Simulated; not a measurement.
Consider the ligand exchange at the Si–C bond: `CC1(F)C=C1[SiH3]` + `N[SiH](F)Br` → `F[SiH](Br)N[SiH3]` + `CC1(F)C=C1`.

Gas-phase electronic energies from the program, PBE0-D4/def2-TZVP geometries. CCSD(T)/CBS is the MP2 limit (def2-TZVPP, def2-QZVPP) plus CCSD(T) − MP2 in def2-TZVPP, frozen cores. DFT in def2-TZVPP. For Br outer-core shells are correlated without core-valence functions, which leaves a few kJ/mol of doubt a bond. Scalar relativity is left out up to krypton. Each species was taken in one conformer, which may not be the lowest.

```csv
species,r2SCAN-D4 energy (Eh)
`CC1(F)C=C1[SiH3]`,-545.84010
`N[SiH](F)Br`,-3020.17396
`F[SiH](Br)N[SiH3]`,-3310.86942
`CC1(F)C=C1`,-255.15472
```

Q: Work out ΔE.

A: ΔE = (-3310.86942) + (-255.15472) − (-545.84010) − (-3020.17396) = -0.01008 Eh = -6.3 kcal/mol. CCSD(T)/CBS gives -7.4 kcal/mol.

Largest T1 diagnostic among the species: 0.011.

In def2-TZVPP, CCSD(T) changes the Hartree–Fock value by +1.3 kcal/mol (the triples alone add +0.3 kcal/mol) and MP2 changes it by +1.5 kcal/mol. From PBE to PBE0 (25 % exact exchange), in def2-TZVPP and without D4, ΔE moves by −0.9 kcal/mol.

Wall-clock times of runs on species here: CCSD(T)/def2-TZVPP single point (4 runs), 2.3 s to 7.9 min each. They ran on 2 to 4 threads of various AMD EPYC, Arm Neoverse and Intel Xeon processors, plus one NVIDIA H100 GPU for one of the runs. Shared hosts and GPUs; development build.
